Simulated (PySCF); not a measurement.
Compound: C4HF5.
SMILES with atom numbers: `[F:1]/[CH:2]=[C:3](\[F:4])[C:5]([F:6])=[C:7]([F:8])[F:9]` (hydrogens: H10 on C2)

The same species was optimised twice, with GFN2-xTB and with PBE0-D3(BJ)/def2-SVP (PySCF), and the same property calculations (PySCF, gas phase) were run on both structures.

```csv
coordinate,GFN2-xTB,PBE0-D3(BJ)/def2-SVP,change
C7–F9 (Å),1.318,1.304,-0.014
C7–F8 (Å),1.315,1.303,-0.012
C3–F4 (Å),1.339,1.327,-0.012
C5–F6 (Å),1.345,1.335,-0.010
F1–C2 (Å),1.326,1.321,-0.005
C2=C3 (Å),1.337,1.340,+0.003
C5=C7 (Å),1.339,1.341,+0.002
C3–C5 (Å),1.453,1.452,-0.001
F8–C7–F9 (°),111.2,112.6,+1.4
C5–C7–F9 (°),124.0,122.8,-1.2
F1–C2–C3 (°),122.5,121.4,-1.1
F4–C3–C5 (°),115.4,116.0,+0.6
C2–C3–F4 (°),121.8,121.3,-0.5
C5–C7–F8 (°),124.9,124.6,-0.3
C2–C3–C5 (°),122.8,122.7,-0.1
F6–C5–C7 (°),118.1,118.1,0.0
C2–C3–C5–F6 (°),0,1,+1
```

Rotational constants: A = 3178, B = 977.5, C = 747.6 MHz (GFN2-xTB) against A = 3210, B = 985.5, C = 754.1 MHz (PBE0-D3(BJ)/def2-SVP).

On the GFN2-xTB structure: HOMO (eV) -7.11 [PBE0/pcSseg-1]; LUMO (eV) -1.20 [PBE0/pcSseg-1]; dipole (D) 1.12 [PBE0/pcSseg-1]; GIAO shielding of F1 (ppm) 335.9 [PBE0/pcSseg-1]; GIAO shielding of C2 (ppm) 41.9 [PBE0/pcSseg-1]; GIAO shielding of C3 (ppm) 38.6 [PBE0/pcSseg-1]; GIAO shielding of F4 (ppm) 344.8 [PBE0/pcSseg-1]; GIAO shielding of C5 (ppm) 55.0 [PBE0/pcSseg-1]; GIAO shielding of F6 (ppm) 386.1 [PBE0/pcSseg-1]; GIAO shielding of C7 (ppm) 20.8 [PBE0/pcSseg-1]; GIAO shielding of F8 (ppm) 284.3 [PBE0/pcSseg-1].

**Question.** What do these properties become on the PBE0-D3(BJ)/def2-SVP structure?

**Answer.** 
```csv
property,level,on GFN2-xTB,on PBE0-D3(BJ)/def2-SVP,change
HOMO (eV),PBE0/pcSseg-1,-7.11,-6.98,+0.13
LUMO (eV),PBE0/pcSseg-1,-1.20,-1.11,+0.09
dipole (D),PBE0/pcSseg-1,1.12,1.08,-0.04
"energy, GFN2-xTB geometry as zero (kcal/mol)",PBE0/pcSseg-1,0.0,-0.2,-0.2
GIAO shielding of F1 (ppm),PBE0/pcSseg-1,335.9,339.0,+3.1
GIAO shielding of C2 (ppm),PBE0/pcSseg-1,41.9,42.1,+0.2
GIAO shielding of C3 (ppm),PBE0/pcSseg-1,38.6,38.3,-0.3
GIAO shielding of F4 (ppm),PBE0/pcSseg-1,344.8,347.1,+2.3
GIAO shielding of C5 (ppm),PBE0/pcSseg-1,55.0,56.3,+1.3
GIAO shielding of F6 (ppm),PBE0/pcSseg-1,386.1,389.1,+3.0
GIAO shielding of C7 (ppm),PBE0/pcSseg-1,20.8,23.5,+2.7
GIAO shielding of F8 (ppm),PBE0/pcSseg-1,284.3,290.1,+5.8
```

The heavy atoms differ by 0.017 Å rms after alignment. Among bonds between heavy atoms C7–F9 changes most (-0.014 Å). Changes are differences of the printed values. Neither structure is proved a minimum here.

Conformer computed: `[F:1]/[CH:2]=[C:3](\[F:4])[C:5]([F:6])=[C:7]([F:8])[F:9]`: C2–C3–C5–F6 1°.

Wall time of the runs with 10 atoms in the input: PBE0/pcSseg-1 NMR shielding (2 runs), 14 to 39 s each; PBE0-D3(BJ)/def2-SVP geometry optimisation, 61 s. They ran on one thread of Arm Neoverse V2 or Intel Xeon at 2.7 GHz. This isn't a like-for-like benchmark. The hosts were shared, so the times are rough.
